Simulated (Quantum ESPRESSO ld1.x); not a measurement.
Problem. Fm32+, 68 electrons, occupied as [Xe] 4f14. All-electron calculation, Dirac Kohn-Sham, PBEsol, spin-unpolarised, spherical densities, point nucleus. Program: ld1.x of Quantum ESPRESSO 7.5. Some entries of the table are withheld. Estimate them.

orbital  occ.  eigenvalue (eV)  <1/r> (bohr^-1)
1s1/2       2              (1)            144.9
2s1/2       2         -28471.3            37.35
2p1/2       2         -27542.9            37.15
2p3/2       4         -21688.4            25.12
3s1/2       2         -8075.22            13.42
3p1/2       2         -7657.63            13.29
3p3/2       4         -6275.26            10.09
3d3/2       4         -5644.79            9.993
3d5/2       6         -5379.22            9.412
4s1/2       2         -2823.60            5.790
4p1/2       2              (2)              (3)
4p3/2       4              (4)              (5)
4d3/2       4         -1953.56            4.413
4d5/2       6         -1885.03            4.209
4f5/2       6         -1496.52            3.989
4f7/2       8         -1477.04            3.913
5s1/2       2         -1295.73            2.803
5p1/2       2         -1212.11            2.712
5p3/2       4         -1091.86            2.328

Solution. 
(1) 1s1/2 eigenvalue (eV): -143497
(2) 4p1/2 eigenvalue (eV): -2631.45
(3) 4p1/2 <1/r> (bohr^-1): 5.669
(4) 4p3/2 eigenvalue (eV): -2249.53
(5) 4p3/2 <1/r> (bohr^-1): 4.575

Run time: the calculation behind this took 0.7 s (wall time) on one thread (processor not recorded).
